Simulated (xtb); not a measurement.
The aim was a calculation of Cl4Fe (SMILES [Cl][Fe-]([Cl])([Cl])[Cl]), charge -1, sextet, geometry from GFN2-xTB (such geometries of metal compounds can be far from the true shape), atoms displaced at random by about 0.06 Å a coordinate with GFN2-xTB in xtb.

Here is a job for xtb.
```
$ xtb mol.xyz --gfn 2 --chrg -1 --uhf 5 --opt --cycles 2 --json

# file mol.xyz
5

Fe    -0.05695006    -0.06722876     0.04154011
Cl     1.68712663    -0.56711988    -1.16712164
Cl     0.74605247     0.37045998     2.10289817
Cl    -0.86707000     1.78816259    -0.91931134
Cl    -1.39051576    -1.66467890     0.16297050
```

It wrote (shortened):

```
     2  17 Cl       0.784    -0.439   113.422    16.292
     3  17 Cl       0.785    -0.438   113.372    16.288
     4  17 Cl       0.784    -0.439   113.421    16.291
     5  17 Cl       0.784    -0.439   113.397    16.290

 Mol. C6AA /au·bohr⁶  :       1936.305475
 Mol. C8AA /au·bohr⁸  :      83474.686765
 Mol. α(0) /au        :         72.399782

Wiberg/Mayer (AO) data.
largest (>0.10) Wiberg bond orders for each atom

 ---------------------------------------------------------------------------
     #   Z sym  total        # sym  WBO       # sym  WBO       # sym  WBO
 ---------------------------------------------------------------------------
     1  26 Fe   3.576 --     3 Cl   0.895     5 Cl   0.894     2 Cl   0.893
                             4 Cl   0.893
     2  17 Cl   0.997 --     1 Fe   0.893
     3  17 Cl   0.999 --     1 Fe   0.895
     4  17 Cl   0.997 --     1 Fe   0.893
     5  17 Cl   0.998 --     1 Fe   0.894
 ---------------------------------------------------------------------------

Topologies differ in total number of bonds
Writing topology from bond orders to xtbtopo.mol

molecular dipole:
                 x           y           z       tot (Debye)
 q only:       -0.048       0.044      -0.076
   full:       -0.047       0.045      -0.078       0.259
molecular quadrupole (traceless):
                xx          xy          yy          xz          yz          zz
 q only:       -0.057       0.021      -0.058      -0.019      -0.083       0.115
  q+dip:       -0.066       0.017      -0.068      -0.032      -0.111       0.134
   full:       -0.069       0.017      -0.071      -0.034      -0.118       0.141

optimized geometry written to: xtbopt.xyz

           -------------------------------------------------
          | TOTAL ENERGY              -21.738549047338 Eh   |
          | GRADIENT NORM               0.002218645535 Eh/α |
          | HOMO-LUMO GAP              10.827498684665 eV   |
           -------------------------------------------------

normal termination of xtb
```

### Question
What went wrong, and how is it mended?

### Answer
--cycles 2 stops the optimiser early. The run doesn't converge: `*** FAILED TO CONVERGE GEOMETRY OPTIMIZATION IN 2 ITERATIONS ***`. Mend: leave the default.
```diff
-$ xtb mol.xyz --gfn 2 --chrg -1 --uhf 5 --opt --cycles 2 --json
+$ xtb mol.xyz --gfn 2 --chrg -1 --uhf 5 --opt --json
```
The mended run converges to -21.73858 Eh.
